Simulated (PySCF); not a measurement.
Several molecules and their computed UV-vis stick spectra, shuffled. The calculation used TDDFT PBE0/def2-SVPD, vertical, gas phase, core orbitals frozen in the response in PySCF 2.14.0, density-fitted response routines. Geometries: GFN2-xTB; one conformer of each isolated species. Triplets are in the Tamm–Dancoff approximation.

A. `C=Nc1ccccc1C#N`
B. `C(/C#C)(=C\C(F)F)F`
C. `C#Cc1ncc(C)c(F)n1`
D. `O=S(Cl)(c1sc(cc1)Cl)=O`
E. `CS(=O)(=O)COC(F)F`

Lowest singlet levels (six at most, fewer where fewer were computed) with oscillator strengths:

1. 5.57 eV (f 0.000); 5.65 eV (f 0.343); 5.89 eV (f 0.000); 6.98 eV (f 0.000); 7.13 eV (f 0.230); 7.40 eV (f 0.000); T1 3.40 eV
2. 4.60 eV (f 0.218); 5.24 eV (f 0.045); 5.55 eV (f 0.009); 5.56 eV (f 0.047); 5.88 eV (f 0.001); 6.12 eV (f 0.016); T1 3.24 eV
3. 4.07 eV (f 0.064); 4.54 eV (f 0.028); 5.35 eV (f 0.117); 5.71 eV (f 0.003); 5.81 eV (f 0.008); 6.19 eV (f 0.440); T1 3.20 eV
4. 4.41 eV (f 0.000); 4.81 eV (f 0.003); 5.12 eV (f 0.001); 5.17 eV (f 0.276); 5.38 eV (f 0.235); 6.00 eV (f 0.002); T1 3.56 eV
5. 7.45 eV (f 0.031); 7.70 eV (f 0.030); 8.11 eV (f 0.011); 8.30 eV (f 0.008); 8.32 eV (f 0.003); 8.46 eV (f 0.102); T1 6.89 eV

Question: Which spectrum belongs to which structure?

Answer: 1 = B, 2 = D, 3 = A, 4 = C, 5 = E.
- A: S1 at 4.07 eV, HOMO→LUMO (74%), HOMO→LUMO+1 (13%); Löwdin shares by element: HOMO carbon 34% or more, nitrogen 28% or more (atoms not listed hold the other 37%); LUMO carbon 40% or more, nitrogen 14% or more (atoms not listed hold the other 46%); HOMO -7.02 and LUMO -1.75 eV.
- B: S1 at 5.57 eV, HOMO-1→LUMO (93%); Löwdin shares by element: HOMO carbon 83% or more (atoms not listed hold the other 17%); LUMO carbon 77% or more (atoms not listed hold the other 23%); HOMO -7.97 and LUMO -1.81 eV; point group Cs, 4 of its 6 listed states under f = 0.0005.
- C: S1 at 4.41 eV, HOMO-1→LUMO (99%); Löwdin shares by element: HOMO carbon 56% or more, nitrogen 8% or more (atoms not listed hold the other 36%); LUMO carbon 47% or more, nitrogen 14% or more (atoms not listed hold the other 39%); HOMO -7.63 and LUMO -1.83 eV.
- D: S1 at 4.60 eV, HOMO→LUMO (94%); Löwdin shares by element: HOMO carbon 55% or more, chlorine 21% or more (atoms not listed hold the other 24%); LUMO carbon 27% or more, chlorine 16% or more, sulfur 14% or more (atoms not listed hold the other 43%); HOMO -7.84 and LUMO -2.51 eV.
- E: S1 at 7.45 eV, HOMO→LUMO+1 (61%), HOMO→LUMO (33%); Löwdin shares by element: HOMO oxygen 57%, carbon 14% or more (atoms not listed hold the other 29%); LUMO carbon 26% or more, sulfur 18%, hydrogen 10% or more (atoms not listed hold the other 46%); HOMO -8.63 and LUMO 0.14 eV.

Timing: 5 timed runs behind this (TDDFT PBE0/def2-SVPD; inputs of 11 to 16 atoms) took 53 s to 2.3 min of wall time each (median 65 s), on one thread of various Arm Neoverse and Intel Xeon processors (where recorded). Some hosts were shared, so the times are rough.
